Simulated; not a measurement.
Coupled-cluster diagnostics for the cluster ZrO4H4.

Geometry of the singlet (PBE-D4/def2-SVP):

```xyz
9

Zr   -0.9365   -0.5976   -0.1676
O    -0.6959    1.1765   -1.1347
O     0.4988    0.5350   -1.3708
O     1.2548    0.9512    0.9611
O     1.7415    1.1041   -0.2787
H     0.5948   -1.3807    0.6470
H     1.3330   -0.0523    1.1352
H    -2.0074   -1.7570   -1.1603
H    -1.7831    0.0208    1.3689
```

In the def2 sets Zr takes a core potential; there is no spin–orbit coupling. Correlated methods freeze 4 core orbitals; core or outer-core shells of Zr are correlated, in sets that lack core-valence functions. The structure holds 2 bonds between oxygen atoms, so isomers without such links may lie far lower. Another isomer (singlet) lies 9.96 eV lower at PBE0-D4/def2-TZVP; other spin states weren't run for this one.

**Question.** Estimate the CCSD(T) correlation energy, the shares of MP2 and (T), T1 and the reference's ⟨S²⟩ for: charge 0, singlet, own geometry in def2-TZVP; and the rough time on 4 threads of Arm Neoverse V1 on a shared host.

**Answer.** 
| state | basis | correlation (eV) | MP2 share (%) | (T) share (%) | T1 | ⟨S²⟩ (pure) | wall time | remarks |
| --- | --- | --- | --- | --- | --- | --- | --- | --- |
| charge 0, singlet, own geometry | def2-TZVP | -37.909 | 94.6 | 5.0 | 0.027 | 0.00 (0.00) | 2.1 min | restricted SCF unstable |
Customary marks for T1 are 0.02 (closed shells), 0.045 (open shells) and about 0.05 (3d metals). T1 exceeds 0.02 in 1 of 1 rows and 0.045 in 0; the higher it lies, the less the single-reference result can be trusted.
